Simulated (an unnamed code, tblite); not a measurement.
Species of one formula, B4NH5 (singlet), each relaxed with r2SCAN-D4/def2-SVP in the unnamed code.

The xTB rows come from tblite. LC-ωPBE has ω = 0.4 bohr⁻¹. B3LYP takes the VWN-RPA correlation. Correlated methods freeze 5 core orbitals.

Other spin states weren't relaxed.

A: closo-1-NB4 (H on N) (B₄NH₅)

B: closo-2-NB4 (H on N) (B₄NH₅)

Task: Estimate their order by electronic energy at CCSD(T)/def2-TZVP, counted from the lowest.

Result: A (0.0) < B (214.8), in kJ/mol.

Task: Do the other levels pick the same lowest one?

Result: All that were run do. Energies above each level's lowest (kJ/mol):

| level | A | B |
| --- | --- | --- |
| GFN1-xTB | 0.0 | 149.5 |
| GFN2-xTB | 0.0 | 120.0 |
| HF/STO-3G | 0.0 | 269.0 |
| HF/def2-TZVP | 0.0 | 256.0 |
| PBE-D4/def2-SVP | 0.0 | 196.6 |
| PBE-D4/def2-TZVP | 0.0 | 193.5 |
| r2SCAN-D4/def2-TZVP | 0.0 | 201.9 |
| B3LYP-D4/def2-TZVP | 0.0 | 208.2 |
| PBE0-D4/def2-SVP | 0.0 | 211.1 |
| PBE0-D4/def2-TZVP | 0.0 | 207.8 |
| LC-ωPBE/def2-TZVP | 0.0 | 215.3 |
| RPA@PBE/def2-TZVP | 0.0 | 210.8 |
| MP2/def2-TZVP | 0.0 | 205.8 |
| CCSD/def2-TZVP | 0.0 | 222.1 |
| CCSD(T)/def2-TZVP | 0.0 | 214.8 |
Point groups (tolerance 0.1 Å): A C3v, B C2.

The unnamed code was a development build.
